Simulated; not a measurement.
Task: The seaborgium ion Sg3+, configuration [Hg] 5f14 6p5 6d3 7p1 (not the ground configuration). Calculated with a radial shooting solver on a logarithmic mesh with Libxc functionals: scalar-relativistic Kohn-Sham, PBE, spin-polarised, spherical densities, point nucleus; open shells are filled with parallel spins first (spin-orbit coupling, left out, can overturn this in heavy ions). Some entries of the table are withheld. Estimate them.

orbital,occ.,eigenvalue (eV),<r> (bohr)
1s up,1,-166570.5,0.01081
1s down,1,-166570.5,0.01081
2s up,1,-33046.95,0.04540
2s down,1,-33046.82,0.04540
2p up,3,-25633.13,0.04466
2p down,3,-25632.99,0.04466
3s up,1,-8733.908,0.1180
3s down,1,-8733.844,0.1180
3p up,3,-6741.548,0.1263
3p down,3,-6741.482,0.1263
3d up,5,-5413.605,0.1159
3d down,5,-5413.509,0.1159
4s up,1,-2434.888,0.2524
4s down,1,-2434.755,0.2524
4p up,3,-1789.978,0.2796
4p down,3,-1789.850,0.2796
4d up,5,-1283.891,0.2887
4d down,5,-1283.746,0.2886
4f up,7,-792.4951,0.2762
4f down,7,-792.3587,0.2762
5s up,1,-617.1220,0.5046
5s down,1,-616.8160,0.5047
5p up,3,-406.9072,0.5795
5p down,3,-406.6483,0.5794
5d up,5,-228.1910,0.6618
5d down,5,-227.8887,0.6611
6s up,1,-126.3238,1.074
6s down,1,-124.6664,1.067
6p up,3,-74.7135,1.343
6p down,2,-72.0633,1.333
5f up,7,-64.6526,0.8581
5f down,7,-63.8154,0.8491
6d up,3,-34.4207,1.885
7s up,0,-33.7665,2.449
6d down,0,-31.2052,1.889
7s down,0,-30.8522,2.459
7p up,1,-22.7386,3.145
6f up,0,(1),3.858

Result: 
(1) 6f up eigenvalue (eV): -12.0678

Run time: the run behind this needed 0.41 s of wall time on one thread (processor not recorded).
